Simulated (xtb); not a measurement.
H4Si, triplet, at a square-planar GFN2-xTB geometry (a higher spin typed on purpose: for a closed-shell molecule this is an excited state); GFN2-xTB in xtb 6.7.1.

Starting point, a job that works:

The xtb input:
```
$ xtb mol.xyz --gfn 2 --chrg 0 --uhf 2 --json

# file mol.xyz
5

Si    -0.00000000    -0.00000000    -0.00000000
H      0.21636537     1.47416717    -0.01722191
H     -1.34501321     0.20450964     0.60777848
H      1.34501321    -0.20450964    -0.60777848
H     -0.21636537    -1.47416717     0.01722191
```

It converges to -3.60556 Eh.

Edit:
```diff
-$ xtb mol.xyz --gfn 2 --chrg 0 --uhf 2 --json
+$ xtb mol.xyz --gfn 3 --chrg 0 --uhf 2 --json
```

Q: What does the program do after this edit?

A: --gfn 3 names no method. The program accepts it and gives the same energy as the correct input, -3.60556 Eh, so here the slip does no harm.

Edit:
```diff
 # file mol.xyz
-5
+4
-H      0.21636537     1.47416717    -0.01722191
```

Q: What does the program do after this edit?

A: The line of atom 2 (H) was lost. What is left is SiH3, whose odd electron count allows no triplet; it is run with one unpaired electron despite --uhf 2. The run ends without an error, but with the wrong result: -3.14964 Eh against -3.60556 Eh for the correct input (286.1 kcal/mol). Signs: gap 0.25 eV in place of 3.11 eV; gradient norm 0.067 Eh/bohr in place of 0.000 Eh/bohr.

Edit:
```diff
 5
-
```

Q: What happens when this is run?

A: The XYZ file lacks its comment line. The program stops before any SCF cycle: `-1- Error: Atom number missmatch in xyz file`.

Edit:
```diff
 # file mol.xyz
-5
+6
+H     1.34501321   -0.20450964   -0.60777848
```

Q: What does the program do after this edit?

A: The line of atom 4 was pasted twice. The program stops before any SCF cycle: `-1- Found *very* short distance of  0.000E+00 for H4-H5`.
